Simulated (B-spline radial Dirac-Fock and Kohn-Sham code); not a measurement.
Core and valence levels of Db

System: the free dubnium atom, configuration [Rn] 5f14 6d2 7s2 7p1 (not the ground configuration); nuclear rms radius 5.9599 fm (A = 268).

Model: relaxed Dirac-Fock hole states (ΔSCF) with Breit and QED corrections and a finite nucleus. Program: an atomic code on a B-spline grid. Electron correlation is not included. Energies are counted from the vacuum level.

All terms are in eV, carry their sign (relaxation lowers the binding energy) and add up to the binding energy; ⟨r⟩ is the mean radius of the orbital in the initial state.

```csv
subshell,−ε (Koopmans),relaxation,Breit,QED,binding energy,⟨r⟩ (bohr)
K (1s),162042.4,-122.87,-771.58,-414.27,160733.7,0.011
L1 (2s),32147.4,-74.52,-103.40,-75.21,31894.3,0.045
L2 (2p1/2),31141.1,-81.64,-172.03,-11.72,30875.7,0.036
L3 (2p3/2),23563.3,-72.06,-80.34,-10.93,23400.0,0.048
M1 (3s),8549.0,-44.54,-21.73,-17.42,8465.4,0.119
M2 (3p1/2),8082.8,-46.61,-36.31,-3.24,7996.6,0.111
M3 (3p3/2),6263.4,-41.32,-15.86,-3.14,6203.0,0.133
M4 (3d3/2),5549.4,-45.64,-15.13,1.05,5489.7,0.114
M5 (3d5/2),5216.6,-44.05,-10.08,0.29,5162.8,0.120
N1 (4s),2398.8,-23.66,-5.43,-4.84,2364.9,0.257
N2 (4p1/2),2177.7,-24.05,-9.18,-0.78,2143.7,0.253
N3 (4p3/2),1667.8,-21.23,-3.38,-0.80,1642.4,0.293
N4 (4d3/2),1323.4,-21.83,-2.83,0.33,1299.1,0.285
N5 (4d5/2),1235.4,-21.07,-1.54,0.13,1212.9,0.297
N6 (4f5/2),782.4,-22.48,-0.40,0.35,759.9,0.277
N7 (4f7/2),757.6,-22.07,0.19,0.26,736.0,0.283
O1 (5s),596.9,-11.64,-1.34,-1.32,582.6,0.520
O2 (5p1/2),500.9,-11.35,-2.24,-0.17,487.1,0.533
O3 (5p3/2),364.6,-9.58,-0.65,-0.17,354.2,0.613
O4 (5d3/2),222.9,-8.77,-0.41,0.11,213.8,0.664
O5 (5d5/2),202.5,-8.29,-0.12,0.06,194.1,0.690
O6 (5f5/2),39.23,-6.30,0.13,0.08,33.14,0.878
O7 (5f7/2),35.66,-6.04,0.21,0.07,29.89,0.903
P1 (6s),101.4,-3.92,-0.24,-0.27,96.96,1.124
P2 (6p1/2),68.11,-3.60,-0.37,-0.02,64.12,1.223
P3 (6p3/2),42.97,-2.63,-0.06,-0.01,40.28,1.484
"P4,5 (6d)",9.12,-1.24,0.01,0.02,7.91,2.372
Q1 (7s),10.07,-0.56,-0.01,-0.03,9.46,3.132
"Q2,3 (7p)",4.25,-0.12,-0.01,0.00,4.12,5.166
```

For the deepest level, K (1s), the Breit terms make up -0.480 % of the binding energy, QED -0.258 % and orbital relaxation -0.076 %.

Spin-orbit splittings: 2p 7475.7 eV, 3p 1793.6 eV, 3d 326.9 eV, 4p 501.3 eV, 4d 86.19 eV, 4f 23.95 eV, 5p 132.9 eV, 5d 19.73 eV.

Values without a named source are computed, but for edge energies of neutral atoms, which are taken from tables.
